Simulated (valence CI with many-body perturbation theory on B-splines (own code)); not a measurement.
# Forbidden lines of Rf XCVIII

Calculated by configuration interaction combined with many-body perturbation theory (CI+MBPT): five valence electrons over a frozen Dirac-Fock core [He], a basis of 9 s, 9 p, 8 d, 6 f, 3 g, 1 h functions for each j, with the one-electron correlation potential Σ1, the two-electron term Σ2, the three-electron term Σ3, Breit, model QED; selected CI, second order for the rest (own B-spline code, finite nucleus).

The last digits are not significant, and no measured levels were compared; by estimate large intervals hold to a few tenths of a per cent, small ones and those within an open d or f shell to about a per cent. Among the levels kept, up to 1500 cm⁻¹ of a level comes from second order outside the variational space, and about a tenth of that is noise between levels of different J, which matters for small intervals.

Lines 1 to 50 of 77 in falling wavelength, among levels below 27721 eV, chosen from the decays that carry over 1 % of a level's rate. Wavelengths and rates use the calculated energies. Electric multipoles are in the length gauge, E1 and E2 with the static RPA response of the core. Weak lines are less certain than strong ones. Lines between different terms over intervals too small for the method are left out, as are lines whose strength nearly cancels. The highest levels of a list are the least certain.

Levels are named by their leading jj configuration (3d3/2^4 stands for four electrons in 3d with j = 3/2), which in mixed levels can hold well under half, so a name can repeat and another be missing. Letters in brackets count levels of one name in rising energy.

| λ vac (nm) | Upper | Lower | Type | A (s⁻¹) | Branch % |
| --- | --- | --- | --- | --- | --- |
| 0.4160 | (2s^2 2p1/2 2p3/2 3d5/2) J=9/2 | (2s^2 2p1/2 2p3/2 3s) J=5/2 | E2 | 2.89e+10 | 1.0 |
| 0.1676 | (2s^2 2p1/2 2p3/2^2) J=3/2 | (2s^2 2p1/2^2 2p3/2) J=3/2 | M1 | 3.28e+12 | 99.2 |
| 0.1672 | (2s^2 2p1/2 2p3/2^2) J=5/2 | (2s^2 2p1/2^2 2p3/2) J=3/2 | M1 | 5.41e+11 | 85.0 |
| 0.1672 | (2s^2 2p1/2 2p3/2^2) J=5/2 | (2s^2 2p1/2^2 2p3/2) J=3/2 | E2 | 9.58e+10 | 15.0 |
| 0.1669 | (2s^2 2p1/2 2p3/2 3p3/2) J=5/2 [a] | (2s^2 2p1/2^2 3p3/2) J=3/2 | M1 | 2.06e+12 | 2.8 |
| 0.1668 | (2s^2 2p1/2 2p3/2 3p3/2) J=1/2 [a] | (2s^2 2p1/2^2 3p3/2) J=3/2 | M1 | 1.55e+12 | 2.0 |
| 0.1667 | (2s^2 2p1/2 2p3/2 3d5/2) J=7/2 [a] | (2s^2 2p1/2^2 3d5/2) J=5/2 | M1 | 1.95e+12 | 1.8 |
| 0.1667 | (2s^2 2p1/2 2p3/2 3p3/2) J=3/2 [a] | (2s^2 2p1/2^2 3p3/2) J=3/2 | M1 | 8.66e+11 | 1.1 |
| 0.1667 | (2s^2 2p1/2 2p3/2 3p1/2) J=1/2 | (2s^2 2p1/2^2 3p1/2) J=1/2 | M1 | 2.22e+12 | 13.9 |
| 0.1666 | (2s^2 2p3/2^3) J=3/2 | (2s^2 2p1/2 2p3/2^2) J=1/2 | M1 | 8.26e+11 | 8.9 |
| 0.1666 | (2s^2 2p1/2 2p3/2 3p1/2) J=3/2 [a] | (2s^2 2p1/2^2 3p1/2) J=1/2 | M1 | 1.53e+12 | 8.6 |
| 0.1665 | (2s^2 2p1/2 2p3/2 3d5/2) J=9/2 | (2s^2 2p1/2^2 3d5/2) J=5/2 | E2 | 5.29e+10 | 1.9 |
| 0.1657 | (2s^2 2p1/2 2p3/2 3p3/2) J=3/2 [b] | (2s^2 2p1/2^2 3p3/2) J=3/2 | M1 | 1.36e+12 | 1.9 |
| 0.1650 | (2s^2 2p1/2 2p3/2^2) J=1/2 | (2s^2 2p1/2^2 2p3/2) J=3/2 | M1 | 1.69e+12 | 95.9 |
| 0.1650 | (2s^2 2p1/2 2p3/2^2) J=1/2 | (2s^2 2p1/2^2 2p3/2) J=3/2 | E2 | 7.32e+10 | 4.2 |
| 0.1644 | (2s^2 2p3/2^3) J=3/2 | (2s^2 2p1/2 2p3/2^2) J=5/2 | M1 | 8.59e+11 | 9.2 |
| 0.1644 | (2s^2 2p3/2^3) J=3/2 | (2s^2 2p1/2 2p3/2^2) J=5/2 | E2 | 1.56e+11 | 1.7 |
| 0.1644 | (2s^2 2p1/2 2p3/2 3p1/2) J=3/2 [b] | (2s^2 2p1/2^2 3p1/2) J=1/2 | M1 | 7.02e+11 | 2.1 |
| 0.1641 | (2s^2 2p3/2^3) J=3/2 | (2s^2 2p1/2 2p3/2^2) J=3/2 | M1 | 3.40e+12 | 36.5 |
| 0.07317 | (2s^2 2p1/2 2p3/2 3p1/2) J=1/2 | (2s^2 2p1/2 2p3/2^2) J=1/2 | M1 | 7.47e+11 | 4.7 |
| 0.07316 | (2s^2 2p1/2 2p3/2 3p1/2) J=3/2 [a] | (2s^2 2p1/2 2p3/2^2) J=1/2 | E2 | 1.69e+12 | 9.6 |
| 0.07316 | (2s^2 2p1/2 2p3/2 3p1/2) J=3/2 [a] | (2s^2 2p1/2 2p3/2^2) J=1/2 | M1 | 4.20e+11 | 2.4 |
| 0.07313 | (2s^2 2p1/2 2p3/2 3p1/2) J=5/2 | (2s^2 2p1/2 2p3/2^2) J=1/2 | E2 | 3.83e+12 | 19.4 |
| 0.07284 | (2s^2 2p1/2^2 3p1/2) J=1/2 | (2s^2 2p1/2^2 2p3/2) J=3/2 | E2 | 1.96e+13 | 89.4 |
| 0.07284 | (2s^2 2p1/2^2 3p1/2) J=1/2 | (2s^2 2p1/2^2 2p3/2) J=3/2 | M1 | 2.25e+12 | 10.2 |
| 0.07275 | (2s^2 2p1/2 2p3/2 3p1/2) J=1/2 | (2s^2 2p1/2 2p3/2^2) J=5/2 | E2 | 3.98e+12 | 24.9 |
| 0.07273 | (2s^2 2p1/2 2p3/2 3p1/2) J=3/2 [a] | (2s^2 2p1/2 2p3/2^2) J=5/2 | M1 | 1.45e+12 | 8.2 |
| 0.07273 | (2s^2 2p1/2 2p3/2 3p1/2) J=3/2 [a] | (2s^2 2p1/2 2p3/2^2) J=5/2 | E2 | 3.85e+11 | 2.2 |
| 0.07272 | (2s^2 2p1/2 2p3/2 3p1/2) J=3/2 [b] | (2s^2 2p1/2 2p3/2^2) J=1/2 | E2 | 2.15e+12 | 6.5 |
| 0.07270 | (2s^2 2p1/2 2p3/2 3p1/2) J=5/2 | (2s^2 2p1/2 2p3/2^2) J=5/2 | E2 | 1.11e+13 | 56.0 |
| 0.07270 | (2s^2 2p1/2 2p3/2 3p1/2) J=5/2 | (2s^2 2p1/2 2p3/2^2) J=5/2 | M1 | 1.07e+12 | 5.4 |
| 0.07268 | (2s^2 2p1/2 2p3/2 3p1/2) J=1/2 | (2s^2 2p1/2 2p3/2^2) J=3/2 | E2 | 5.97e+12 | 37.3 |
| 0.07268 | (2s^2 2p1/2 2p3/2 3p1/2) J=1/2 | (2s^2 2p1/2 2p3/2^2) J=3/2 | M1 | 1.91e+12 | 11.9 |
| 0.07266 | (2s^2 2p1/2 2p3/2 3p1/2) J=3/2 [a] | (2s^2 2p1/2 2p3/2^2) J=3/2 | E2 | 1.13e+13 | 63.9 |
| 0.07263 | (2s^2 2p1/2 2p3/2 3p1/2) J=5/2 | (2s^2 2p1/2 2p3/2^2) J=3/2 | E2 | 2.77e+12 | 14.0 |
| 0.07230 | (2s^2 2p1/2 2p3/2 3p1/2) J=3/2 [b] | (2s^2 2p1/2 2p3/2^2) J=5/2 | E2 | 1.07e+13 | 32.3 |
| 0.07230 | (2s^2 2p1/2 2p3/2 3p1/2) J=3/2 [b] | (2s^2 2p1/2 2p3/2^2) J=5/2 | M1 | 3.69e+11 | 1.1 |
| 0.07223 | (2s^2 2p1/2 2p3/2 3p1/2) J=3/2 [b] | (2s^2 2p1/2 2p3/2^2) J=3/2 | E2 | 1.40e+12 | 4.2 |
| 0.07223 | (2s^2 2p1/2 2p3/2 3p1/2) J=3/2 [b] | (2s^2 2p1/2 2p3/2^2) J=3/2 | M1 | 1.07e+12 | 3.2 |
| 0.06525 | (2s 2p1/2^2 2p3/2 3p3/2) J=7/2 | (2s 2p1/2^2 2p3/2^2) J=3/2 | E2 | 8.11e+11 | 1.1 |
| 0.06463 | (2s 2p1/2^2 2p3/2 3p3/2) J=7/2 | (2s 2p1/2^2 2p3/2^2) J=5/2 | E2 | 7.70e+12 | 10.8 |
| 0.06463 | (2s^2 2p1/2 2p3/2 3p3/2) J=3/2 [b] | (2s^2 2p1/2 2p3/2^2) J=1/2 | E2 | 4.41e+12 | 6.1 |
| 0.06461 | (2s^2 2p1/2 2p3/2 3p3/2) J=5/2 [b] | (2s^2 2p1/2 2p3/2^2) J=1/2 | E2 | 4.49e+12 | 5.7 |
| 0.06455 | (2s 2p1/2^2 2p3/2 3p3/2) J=1/2 [b] | (2s 2p1/2^2 2p3/2^2) J=3/2 | E2 | 1.30e+13 | 1.3 |
| 0.06451 | (2s^2 2p1/2^2 3p3/2) J=3/2 | (2s^2 2p1/2^2 2p3/2) J=3/2 | E2 | 1.12e+13 | 15.5 |
| 0.06447 | (2s^2 2p1/2 2p3/2 3p3/2) J=5/2 [a] | (2s^2 2p1/2 2p3/2^2) J=5/2 | E2 | 1.78e+12 | 2.4 |
| 0.06446 | (2s^2 2p1/2 2p3/2 3p3/2) J=1/2 [a] | (2s^2 2p1/2 2p3/2^2) J=5/2 | E2 | 2.61e+12 | 3.4 |
| 0.06445 | (2s^2 2p1/2 2p3/2 3p3/2) J=3/2 [a] | (2s^2 2p1/2 2p3/2^2) J=5/2 | E2 | 6.12e+12 | 7.7 |
| 0.06444 | (2s^2 2p1/2 2p3/2 3p3/2) J=7/2 | (2s^2 2p1/2 2p3/2^2) J=5/2 | E2 | 8.09e+12 | 10.2 |
| 0.06442 | (2s^2 2p1/2 2p3/2 3p3/2) J=5/2 [a] | (2s^2 2p1/2 2p3/2^2) J=3/2 | E2 | 7.17e+12 | 9.6 |

Time and hardware: the run behind this took 2.9 min on one thread of Arm Neoverse V1. The host was shared with other jobs.
